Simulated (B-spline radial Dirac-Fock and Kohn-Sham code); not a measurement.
# Electron momentum distribution of Es³⁹⁺: Compton profiles

System: Es³⁹⁺ in the configuration [Kr] 4d10 4f14.

Input file task.json (cfg lists n, l and occupation; rrms is the nuclear radius in fm):

```json
{"items": [{
  "Z": 99,
  "q": 39,
  "cfg": [[1, 0, 2], [2, 0, 2], [2, 1, 6], [3, 0, 2], [3, 1, 6], [3, 2, 10], [4, 0, 2], [4, 1, 6], [4, 2, 10], [4, 3, 14]],
  "A": 252,
  "rrms": 5.8505,
  "do": ["scatter"],
  "s": [0.0, 0.05, 0.1, 0.15, 0.2, 0.25, 0.3, 0.35, 0.4, 0.45, 0.5, 0.6, 0.7, 0.8, 0.9, 1.0, 1.1, 1.2, 1.4, 1.6, 1.8, 2.0, 2.5, 3.0, 3.5, 4.0, 5.0, 6.0],
  "pz": [0, 0.1, 0.2, 0.3, 0.4, 0.5, 0.6, 0.8, 1.0, 1.2, 1.4, 1.6, 1.8, 2.0, 2.5, 3.0, 4.0, 5.0, 7.0, 10.0, 15.0, 20.0, 30.0, 40.0, 60.0, 100.0],
  "hv_scatter": [1000, 5000, 8047.8, 10000, 30000, 50000, 100000, 500000]
}]}
```

Launch: `python xray_run.py task.json out`

Calculated with a B-spline atomic structure program, using the impulse approximation on configuration-average Dirac-Fock orbitals. pz is in atomic units of momentum; subshell profiles are per electron, for a selection of subshells; open shells are spread over both j values by their weights.

```csv
pz,J total,J 2p1/2,J 3p3/2,J 4f7/2
4,2.116,0.0113,0.0339,0.0396
5,1.982,0.0113,0.0332,0.0391
7,1.642,0.0113,0.0307,0.0362
10,1.121,0.0112,0.0240,0.0263
15,0.5880,0.0108,0.0112,0.0101
20,0.3413,0.0101,0.00391,0.00316
30,0.1404,0.00790,0.00152,0.000302
40,0.06889,0.00543,0.00134,3.57e-05
60,0.02311,0.00216,0.000467,1.04e-06
100,0.005751,0.000360,4.08e-05,< 1e-6
```

Question: What is the peak value J(0), and which subshell contributes most to it?

Answer: J(0) = 2.337. The 4f7/2 subshell gives the largest part, 14 %.

Mean momentum ⟨p⟩ by subshell (a.u.): 1s1/2 129, 2s1/2 45.8, 2p1/2 59.1, 2p3/2 45.1, 3s1/2 22.4, 3p1/2 26.6, 3p3/2 22.5, 3d3/2 27.0, 3d5/2 25.8, 4s1/2 12.2, 4p1/2 13.8, 4p3/2 12.2, 4d3/2 13.8, 4d5/2 13.3, 4f5/2 14.8, 4f7/2 14.6.
